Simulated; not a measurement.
An input meant for the cluster Se3⁻ (charge -1, doublet; atoms displaced at random, 0.03 Å in each coordinate).

```yaml
crystal:
  periodic: [false, false, false]
  atoms:
    - {symbol: Se, position_ang: [1.274644, -0.358557, -0.304426]}
    - {symbol: Se, position_ang: [-1.007703, 0.725513, 0.199068]}
    - {symbol: Se, position_ang: [-0.252393, -0.497707, -0.001042]}
basis:
  gaussian: {orbitals: def2-TZVPP}
total_charge: -1
magnetization: {spin_polarized: true, initial_magnetization: 1}
hamiltonian: {xc: {name: PBE0}}
scf: {omitted_lower_state_checks: [starts]}
output: {forces: true}
```

```sh
$ dft run in.yaml --threads 4 --pin off --events-out ev --progress --plain --max-ram 3916MiB
```

It prints (some lines left out):

```
Functional definition: PBE0
978 factors; integrals over basis functions are off by at most 5.8e-4 eV
mean field evaluation 1: about -195991.4697 eV, gradient 1.7e1 eV
mean field evaluation 2: about -195991.0252 eV, gradient 2.1e1 eV
mean field evaluation 4: about -195992.2529 eV, gradient 4.5e-1 eV
mean field evaluation 8: about -195992.4130 eV, gradient 9.6e-2 eV
mean field evaluation 16: about -195992.4130 eV, gradient 3.6e-5 eV
mean field -195992.41303677 eV, -7202.5883306722 hartree, gradient 3.6e-5 eV, S^2 0.754006; 0 other end points of the search recorded, 0 dependent functions left out
reference -195992.41305613 eV, -7202.5883313838 hartree; 52, 51 occupied and 92, 93 virtual orbitals, 978 factors
Total energy: -195992.41305613 eV, -7202.5883313838 hartree
Atom 0 at     1.274644    -0.358557    -0.304426 Å, force    64.371211     4.381646   -12.846436 eV/Å
Atom 1 at    -1.007703     0.725513     0.199068 Å, force   -54.025935    84.494169    14.197272 eV/Å
Atom 2 at    -0.252393    -0.497707    -0.001042 Å, force   -10.345277   -88.875815    -1.350836 eV/Å
Dipole moment:    -0.144461    -0.130158     0.024169 e Å
Checks for a lower state left out: starts
```

In this input the geometry is squeezed to about two thirds of its size. The calculation finished and met its thresholds. The result belongs to that input, not to the species as meant.

The highest occupied level of an anion often lies above zero with these methods, and sets without diffuse functions describe the outer electron poorly.

The run behind this (3 atoms in its input) took 5.5 s on 4 threads of Arm Neoverse V1. The host was shared, and the program was a development build.
